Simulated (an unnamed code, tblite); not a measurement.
Species of one formula, C3H4AgBrN2 (singlet), each relaxed with PBE0-D4/def2-SVP in the unnamed code.

In the def2 sets Ag takes a core potential, while STO-3G treats all electrons; there is no spin–orbit coupling. The xTB rows come from tblite. Correlated methods freeze 14 core orbitals; core or outer-core shells of Ag, Br are correlated, in sets that lack core-valence functions.

A: At MP2/def2-TZVP the test of the restricted singlet for broken spin symmetry was undecided. B: At MP2/def2-TZVP the test of the restricted singlet for broken spin symmetry was undecided.

Other spin states weren't relaxed.

A: Ag(IH)Br (C₃H₄AgBrN₂)

B: Ag(pzH)Br (C₃H₄AgBrN₂)

Q: Estimate which lies lowest at each level, and how far above it the others are (kcal/mol).

A: 
```
              level    A    B
           GFN1-xTB  3.4  0.0
           GFN2-xTB  1.8  0.0
          HF/STO-3G  0.0  8.5
       HF/def2-TZVP  0.0  4.3
    PBE-D4/def2-SVP  0.0  4.7
   PBE-D4/def2-TZVP  0.0  4.9
revPBE-D4/def2-TZVP  0.0  4.1
r2SCAN-D4/def2-TZVP  0.0  5.2
   B97M-V/def2-TZVP  0.0  3.3
   PBE0-D4/def2-SVP  0.0  4.9
  PBE0-D4/def2-TZVP  0.0  5.1
  RPA@PBE/def2-TZVP  0.0  5.2
      MP2/def2-TZVP  0.0  4.8
```
Point groups (tolerance 0.1 Å): A C2v, B Cs.

Timing (inputs of 11 atoms), wall time on Arm Neoverse V1: B97M-V/def2-TZVP single point in the unnamed code (2 runs), 22 s each on 4 threads. The hosts were shared, so the times are rough. The unnamed code was a development build.
